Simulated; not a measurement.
Values are calculated unless marked as measured or tabulated.
Species: Cm18+. Configuration: [Xe] 4f14 5d10. Level of theory: scalar-relativistic Kohn-Sham, r2SCAN, spin-polarised, spherical densities, finite nucleus; meta-GGA in the generalised Kohn-Sham scheme; Fermi nuclear charge, rms radius 5.8153 fm (a radial shooting solver on a logarithmic mesh with Libxc functionals).

Normalised radial functions P(r) = r R(r), r in bohr:

```
   r/bohr * 4f, o 5p, + 5d (the largest magnitude, 1.84, reaches the edge; | marks zero, & curves that meet)
 0.002272                             &
 0.002958                             &o
 0.003883                             &o
 0.005056                             &o
 0.006637                             & o
 0.008642                             &  o
  0.01125                             &  o
  0.01477                             *+   o
  0.01923                             *+    o
  0.02525                             * +   o
  0.03287                             *  +  o
  0.04315                             |*  o+
  0.05618                             o *    +
  0.07316                        o    |   *   +
  0.09603                    o        |       &
    0.125                      o      |   +         *
   0.1641                          +  |o                  *
   0.2137                   +         |         o              *
   0.2805                  +          |           o              *
   0.3653                         +   | o                    *
   0.4756                o            |        +      *
   0.6243       o                     |       *          +
   0.8129           o                 |  *               +
    1.067                     o       |*          +
    1.389                           o *   +
    1.824                             &+
    2.375                             &
```

4f: eigenvalue -826.78 eV, 0 radial nodes, <r> = 0.326 bohr, 90 % of the charge inside 0.501 bohr. 5p: eigenvalue -589.30 eV, 3 radial nodes at r = 0.0564, 0.161, 0.378 bohr, <r> = 0.674 bohr, 90 % of the charge inside 0.950 bohr. 5d: eigenvalue -453.54 eV, 2 radial nodes at r = 0.147, 0.396 bohr, <r> = 0.752 bohr, 90 % of the charge inside 1.07 bohr.

The calculation behind this took 0.26 s (wall time) on one thread (processor not recorded).
